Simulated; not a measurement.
Z-matrix (Å, degrees):
```
Si
N 1 1.737
H 1 1.487 2 111.4
H 1 1.486 2 111.6 3 121.0
H 1 1.485 2 106.0 3 -119.5
Al 2 1.758 1 126.9 3 120.4
H 2 1.011 1 115.6 3 -60.5
C 6 1.877 2 171.3 1 164.2
O 6 1.712 2 141.2 1 -1.4
Cl 8 1.787 6 121.4 2 -67.2
H 8 1.087 6 130.7 2 96.4
```

The species carries charge 0 and has multiplicity 1.

Q: List the CAM-B3LYP/def2-TZVPP orbital energies in eV. (Estimate.)

A: The calculation gave: Occupied: -2763.86, -1801.62, -1526.94, -522.08, -391.75, -281.00, -258.61, -197.71, -197.50, -197.49, -146.15, -115.04, -101.50, -101.47, -101.46, -75.75, -75.64, -75.56, -29.34, -25.59, -24.57, -18.47, -17.35, -15.29, -14.46, -13.64, -13.21, -12.63, -12.15, -11.45, -10.43, -10.03, -9.82, -9.57, -7.89. Lowest empty: -0.65, 0.58, 1.04, 1.68, 2.08, 2.23, 2.32, 2.77.
